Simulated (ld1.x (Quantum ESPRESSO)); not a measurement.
# Pseudopotential generation for Am: PAW, PBE, non-relativistic.

- Element: americium (Am)
- Generator: ld1.x (Quantum ESPRESSO) 7.5
- Type: PAW
- Functional: PBE
- Relativity: non-relativistic
- Frozen core: [Xe] 4f14
- Valence charge: 27
- Reference configuration: 5d10 5f7 6s2 6p6 6d0 7s1.75 7p0.25
- Partial waves: 6s (bound): rcut 2.10, rcutus 2.55 bohr; 7s (bound): rcut 2.10, rcutus 2.55 bohr; 6p (bound): rcut 2.85, rcutus 3.25 bohr; 7p (bound): rcut 2.85, rcutus 3.25 bohr; 5d (bound): rcut 1.20, rcutus 1.65 bohr; 6d (bound, empty): rcut 1.20, rcutus 1.65 bohr; 5f (bound): rcut 0.90, rcutus 1.20 bohr; 5f channel at 2.95 Ry: rcut 0.90, rcutus 1.20 bohr
- Local potential: all-electron potential smoothed inside 1.20 bohr (lloc = -1)
- Core correction: a·sin(br)/r model core, default radius (ld1.x builds one for every PAW set, though the input has nlcc=.false.)
- Augmentation charge: BESSEL, radius 0.95 bohr

All-electron outer shells of the reference configuration (PBE, non-relativistic, ld1.x):

| shell | level (eV) | outermost node (bohr) | outermost maximum (bohr) |
| --- | --- | --- | --- |
| 5s | -263.55 | 0.41 | 0.68 |
| 5p | -210.09 | 0.41 | 0.70 |
| 5d | -116.16 | 0.41 | 0.75 |
| 6s | -36.07 | 0.84 | 1.47 |
| 6p | -21.66 | 0.88 | 1.62 |
| 5f | -9.54 | 0.40 | 0.91 |
| 7s | -3.38 | 1.96 | 4.14 |
| 6d | -2.84 | 1.00 | 2.27 |
| 7p | -1.47 | 2.27 | 5.19 |

(1) Does the potential have ghost states?

(2) Is the overlap operator S = 1 + Σ q|β⟩⟨β| positive definite (Bessel basis up to 400 Ry)?

Results:

(1) Ghost state, extra bound levels that the all-electron valence spectrum of the same l lacks: s at -36.4 eV (p not tested). A true bound ghost makes a file unfit for plane-wave use.

(2) No: its lowest eigenvalue is -0.820, in the p channel, so the generalised eigenproblem breaks down once the basis is large enough.

Test run stopped at test 1 of 7 (negative rho).

Its overlap operator is not positive definite in a basis up to 400 Ry (lowest eigenvalue p -0.82), so the file is unfit for use: the generalised eigenproblem breaks down once the basis is large enough, and its test numbers describe a broken file.

Cost: the calculation behind this took 4.2 s of wall time on one thread (processor not recorded).
